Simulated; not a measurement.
Species: Pu V. Configuration: [Rn] 5f4. All-electron calculation, scalar-relativistic Kohn-Sham, PW91, spin-unpolarised, spherical densities, point nucleus. Program: a radial shooting solver on a logarithmic mesh with Libxc functionals.

Radial electron density D(r) = 4 pi r^2 rho(r):

r (bohr)   D(r) (e/bohr)
0.0006182          13.41
0.0008312          19.79
0.001109           28.50
0.001491           40.71
0.001988           56.19
0.002652           75.12
0.003565           96.85
0.004755           117.2
0.006393           132.4
0.008526           136.7
0.01146            129.8
0.01529            120.5
0.02056            125.6
0.02742            153.3
0.03657            182.6
0.04916            177.6
0.06557            150.2
0.08816            158.7
0.1176             179.5
0.1581             138.6
0.2108             111.7
0.2835             130.7
0.3781             92.67
0.5043             48.62
0.678              40.54
0.9043             26.77
1.216              14.98
1.622              8.957
2.18               3.163
2.908             0.5048
3.909            0.02777
5.214          0.0004188

D(r) has 4 maxima, at r = 0.00819, 0.0409, 0.115, 0.281 bohr, and minima at 0.0167, 0.0722, 0.203 bohr, inside which lie 1.84, 10.78, 30.20 electrons.

The calculation behind this took 0.24 s (wall time) on one thread (processor not recorded).
